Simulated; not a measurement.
Ionisation ladder of berkelium, from Bk XLV to Bk LXVI. Each ion is in the ground configuration listed by NIST, and IE = E(next ion) - E(this ion). Calculated with a radial shooting solver on a logarithmic mesh with Libxc functionals: scalar-relativistic Kohn-Sham, r2SCAN, spin-polarised, spherical densities, finite nucleus; open shells are filled with parallel spins first (spin-orbit coupling, left out, can overturn this in heavy ions); meta-GGA in the generalised Kohn-Sham scheme; Fermi nuclear charge, rms radius 5.82 fm (estimated from 0.836 A^(1/3) + 0.57 fm).

species        configuration  E (hartree)  IE, Delta-SCF (eV)  IE, NIST (eV)    kind  error (eV)
Bk XLV         [Kr] 4d10 4f7  -30881.4102              2202.5           2140  theory       +62.5
Bk XLVI        [Kr] 4d10 4f6  -30800.4715              2279.4           2240  theory       +39.4
Bk XLVII       [Kr] 4d10 4f5  -30716.7059              2357.2           2320  theory       +37.2
Bk XLVIII      [Kr] 4d10 4f4  -30630.0813              2435.8           2410  theory       +25.8
Bk XLIX        [Kr] 4d10 4f3  -30540.5665              2515.3           2490  theory       +25.3
Bk L           [Kr] 4d10 4f2  -30448.1314              2595.5           2580  theory       +15.5
Bk LI          [Kr] 4d10 4f1  -30352.7470              2676.5           2670  theory        +6.5
Bk LII             [Kr] 4d10  -30254.3862              3116.3           3080  theory       +36.3
Bk LIII             [Kr] 4d9  -30139.8647              3191.4           3154  theory       +37.4
Bk LIV              [Kr] 4d8  -30022.5819              3266.7           3232  theory       +34.7
Bk LV               [Kr] 4d7  -29902.5312              3342.2           3315  theory       +27.2
Bk LVI              [Kr] 4d6  -29779.7084              3417.7           3393  theory       +24.7
Bk LVII             [Kr] 4d5  -29654.1104              3521.2           3469  theory       +52.2
Bk LVIII            [Kr] 4d4  -29524.7076              3599.5           3630  theory       -30.5
Bk LIX              [Kr] 4d3  -29392.4275              3678.0           3709  theory       -31.0
Bk LX               [Kr] 4d2  -29257.2640              3756.6           3797  theory       -40.4
Bk LXI              [Kr] 4d1  -29119.2133              3835.2           3877  theory       -41.8
Bk LXII                 [Kr]  -28978.2721              4315.3           4202  theory      +113.3
Bk LXIII   [Ar] 3d10 4s2 4p5  -28819.6884              4391.8           4281  theory      +110.8
Bk LXIV    [Ar] 3d10 4s2 4p4  -28658.2937              4465.9           4365  theory      +100.9
Bk LXV     [Ar] 3d10 4s2 4p3  -28494.1762              4571.9           4445  theory      +126.9
Bk LXVI    [Ar] 3d10 4s2 4p2  -28326.1623              4649.8           4940  theory      -290.2

Reference values: NIST Atomic Spectra Database (exp. = measured, semi-emp. = semi-empirical, theory = theoretical value adopted there). The ionisation energy per charge of the ion left behind rises most, in proportion, at Bk LII ([Kr] 4d10), from 52.481 to 59.929 eV. Open shells are spherical and high-spin; term and fine-structure splittings are not resolved. Spin-orbit splitting is averaged out at the scalar-relativistic level.

Time and hardware: 23 timed runs behind this took 0.19 to 0.24 s of wall time each (median 0.2 s), on one thread (processor not recorded).
